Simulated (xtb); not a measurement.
xtb input (GFN1-xTB):

```bash
xtb mol.xyz --gfn 1 --opt tight --chrg 0 --uhf 1
```
mol.xyz:
```
5

B     -0.67550948     0.14887937    -0.00613855
N      0.63011679    -0.09718899     0.00592163
H     -1.44672840    -0.78084810    -0.01830614
H     -1.10635803     1.26961877    -0.00524130
H      1.51981634    -0.55284460     0.01278881
```

Output:

```
           -------------------------------------------------
          |                Calculation Setup                |
           -------------------------------------------------

           -------------------------------------------------
          |                 G F N 1 - x T B                 |
           -------------------------------------------------

        Reference                      10.1021/acs.jctc.7b00118
      * Hamiltonian:
        H0-scaling (s, p, d)           1.850000    2.250000    2.000000
        zeta-weighting                 0.000000
      * Dispersion:
        s8                             2.400000
        a1                             0.630000
        a2                             5.000000
        s9                             0.000000
      * Repulsion:
        kExp                           1.500000
        rExp                           1.000000
      * Coulomb:
        alpha                          2.000000
        third order                    atomic
        anisotropic                    false
      * Halogen bond correction:
        rad-scale                      1.300000
        damping                        0.440000

          ...................................................
          :                      SETUP                      :
          :.................................................:
          :  # basis functions                  14          :
          :  # atomic orbitals                  14          :
          :  # shells                           10          :
          :  # electrons                        11          :
          :  # halogen bonds                     0          :
          :  max. iterations                   250          :
          :  Hamiltonian                  GFN1-xTB          :
          :  restarted?                      false          :
          :  GBSA solvation                  false          :
          :  PC potential                    false          :
          :  electronic temp.          300.0000000     K    :
          :  accuracy                    1.0000000          :
          :  -> integral cutoff          0.2500000E+02      :
          :  -> integral neglect         0.1000000E-07      :
          :  -> SCF convergence          0.1000000E-05 Eh   :
          :  -> wf. convergence          0.2000000E-04 e    :
          :  Broyden damping             0.4000000          :
          :  net charge                          0          :
          :  unpaired electrons                  1          :
          ...................................................

 iter      E             dE          RMSdq      gap      omega  full diag
   1     -6.1908731 -0.619087E+01  0.783E+00    4.92       0.0  T
   2     -6.2068299 -0.159569E-01  0.469E+00    5.18       1.0  T
   3     -6.2030306  0.379929E-02  0.183E+00    4.51       1.0  T
   4     -6.2103162 -0.728558E-02  0.341E-01    4.79       1.0  T
   5     -6.2104729 -0.156731E-03  0.379E-02    4.86       1.2  T
   6     -6.2104764 -0.342937E-05  0.150E-03    4.85      29.9  T
   7     -6.2104764 -0.422019E-08  0.504E-04    4.85      88.8  T
[...]
 iterations                     ...        0 min,  0.000 sec ( 13.649%)
 molecular gradient             ...        0 min,  0.001 sec ( 46.276%)
 printout                       ...        0 min,  0.000 sec (  3.633%)

         :::::::::::::::::::::::::::::::::::::::::::::::::::::
         ::                     SUMMARY                     ::
         :::::::::::::::::::::::::::::::::::::::::::::::::::::
         :: total energy              -6.129135713827 Eh    ::
         :: gradient norm              0.000374152289 Eh/a0 ::
         :: HOMO-LUMO gap              4.952619292647 eV    ::
         ::.................................................::
         :: SCC energy                -6.217807232567 Eh    ::
         :: -> electrostatic           0.013551742116 Eh    ::
         :: repulsion energy           0.089323582349 Eh    ::
         :: dispersion energy         -0.000652063609 Eh    ::
         :: halogen bond corr.         0.000000000000 Eh    ::
         :: add. restraining           0.000000000000 Eh    ::
         :: total charge               0.000000000000 e     ::
         :::::::::::::::::::::::::::::::::::::::::::::::::::::

           -------------------------------------------------
          |                Property Printout                |
           -------------------------------------------------

    * Orbital Energies and Occupations

         #    Occupation            Energy/Eh            Energy/eV
      -------------------------------------------------------------
         1        2.0000           -0.7342530             -19.9800
         2        2.0000           -0.5830272             -15.8650
         3        2.0000           -0.5017462             -13.6532
         4        2.0000           -0.4809269             -13.0867
         5        2.0000           -0.4408106             -11.9951
         6        1.0000           -0.3770724             -10.2607 (HOMO)
         7                         -0.1950670              -5.3080 (LUMO)
         8                         -0.0958264              -2.6076
         9                         -0.0775136              -2.1093
        10                         -0.0556402              -1.5140
        11                          0.2104501               5.7266
        12                          0.3530542               9.6071
        13                          0.4547449              12.3742
        14                          0.7400513              20.1378
      -------------------------------------------------------------
                  HL-Gap            0.1820054 Eh            4.9526 eV
             Fermi-level           -0.3475056 Eh           -9.4561 eV

  Mulliken/CM5 charges         n(s)   n(p)   n(d)
     1B     0.23837  0.04094   0.881  1.881  0.000
     2N    -0.40468 -0.62195   1.493  3.912  0.000
     3H    -0.02665  0.08092   1.027  0.000  0.000
     4H    -0.04198  0.06787   1.042  0.000  0.000
     5H     0.23495  0.43223   0.765  0.000  0.000

Wiberg/Mayer (AO) data.
largest (>0.10) Wiberg bond orders for each atom

 ---------------------------------------------------------------------------
     #   Z sym  total        # sym  WBO       # sym  WBO       # sym  WBO
 ---------------------------------------------------------------------------
     1   5 B    3.490 --     2 N    1.791     4 H    0.857     3 H    0.813
     2   7 N    2.937 --     1 B    1.791     5 H    0.910     3 H    0.135
                             4 H    0.102
     3   1 H    0.979 --     1 B    0.813     2 N    0.135
     4   1 H    0.993 --     1 B    0.857     2 N    0.102
     5   1 H    0.946 --     2 N    0.910
 ---------------------------------------------------------------------------

Topologies differ in total number of bonds
Writing topology from bond orders to xtbtopo.mol

 dipole moment from electron density (au)
     X       Y       Z
   0.2195  -0.2959   0.0008  total (Debye):    0.936

           -------------------------------------------------
Note: The following floating-point exceptions are signalling: IEEE_DENORMAL
normal termination of xtb
          |                Geometry Summary                 |
           -------------------------------------------------

      molecular mass/u    :       27.8415535
   center of mass at/Å    :        0.0283157       0.0056468       0.0003147
  moments of inertia/u·Å² :        0.2114870E+01   0.1669231E+02   0.1880718E+02
rotational constants/cm⁻¹ :        0.7971000E+01   0.1009904E+01   0.8963402E+00

 * 4 selected distances

     #   Z          #   Z                                           value/Å
     1   5 B        2   7 N                                       1.3129739 (max)
     1   5 B        3   1 H                                       1.2020113
     1   5 B        4   1 H                                       1.1919270
     2   7 N        5   1 H                                       0.9949305 (min)

 * 3 distinct bonds (by element types)

   Z      Z             #   av. dist./Å        max./Å        min./Å
   1 H    5 B           2     1.1969692     1.2020113     1.1919270
   1 H    7 N           1     0.9949305     0.9949305     0.9949305
   5 B    7 N           1     1.3129739     1.3129739     1.3129739

optimized geometry written to: xtbopt.xyz

           -------------------------------------------------
          | TOTAL ENERGY               -6.129135713827 Eh   |
          | GRADIENT NORM               0.000374152289 Eh/α |
          | HOMO-LUMO GAP               4.952619292647 eV   |
           -------------------------------------------------

------------------------------------------------------------------------
------------------------------------------------------------------------
 total:
 SCF:
 ANC optimizer:
```
